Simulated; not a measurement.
Reactions of CH$_{6}$BrNOSi, SMILES `N[SiH](O)CBr`.

Isolated molecules relaxed with PBE0-D4/def2-TZVP; ΔE leaves out vibrations. CCSD(T)/CBS adds triple-zeta CCSD(T) − MP2 to the extrapolated MP2 energy (def2 sets, frozen cores). This one scheme is used for every species. DFT in def2-TZVPP. Open shells (•) are unrestricted, without spin–orbit coupling. For Br outer-core shells are correlated without core-valence functions, which leaves a few kJ/mol of doubt a bond. Scalar relativity is left out up to krypton. Each species was taken in one conformer, which may not be the lowest.

| reaction | PBE-D4 (kcal/mol) | MP2/CBS(def2) (kcal/mol) | HF/CBS(def2) (kcal/mol) | PBE0-D4 (kcal/mol) | CCSD(T)/CBS(def2) (kcal/mol) |
| --- | --- | --- | --- | --- | --- |
| `N[SiH](O)CBr` → `[CH2]Br`• + `N[SiH]O`• | 88.4 | 99.5 | 68.7 | 90.1 | 95.6 |
| `N[SiH](O)CBr` → `[CH2]` (triplet) + `N[SiH](O)Br` | 76.8 | 76.3 | 37.2 | 73.6 | 74.4 |
| `N[SiH](O)CBr` + `N[SiH2]S` → `N[SiH2]S[SiH](N)O` + `CBr` | -23.8 | -23.0 | -18.6 | -23.4 | -21.6 |
| `N[SiH](O)CBr` + H₂ → `C[SiH](N)O` + HBr | -18.3 | -17.9 | -24.3 | -19.7 | -19.1 |
| `N[SiH](O)CBr` + H₂ → `O[SiH2]CBr` + NH₃ | 10.8 | 12.7 | 7.7 | 10.7 | 11.2 |

Largest T1 diagnostic: 0.014, for `N[SiH]O`•.

Wall times of runs on species here: PBE0-D4/def2-TZVP vibrational analysis (11 runs), 0.15 s to 2.5 min each. They ran on 2 to 4 threads of various AMD EPYC, Arm Neoverse and Intel Xeon processors (where recorded). Some shared hosts; development build.
